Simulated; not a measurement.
The curium ion Cm3+, configuration [Rn] 5f7. All-electron calculation, non-relativistic Kohn-Sham, BLYP, spin-polarised, spherical densities, point nucleus; open shells are filled with parallel spins first (spin-orbit coupling, left out, can overturn this in heavy ions); relativity is left out, which matters for an element this heavy. Program: a radial shooting solver on a logarithmic mesh with Libxc functionals.

X-ray form factor f0, the Fourier transform of the density (f0(0) = 93):

sin(theta)/lambda (1/angstrom)  f0 (electrons)
0.05                                    92.046
0.1                                     89.368
0.15                                    85.448
0.2                                     80.872
0.25                                    76.155
0.3                                     71.636
0.4                                     63.709
0.5                                     57.188
0.6                                     51.683
0.8                                     42.893
1                                       36.424
1.25                                    30.277
1.5                                     25.203
2                                       17.781

Timing: the run behind this needed 0.31 s on one thread (processor not recorded).
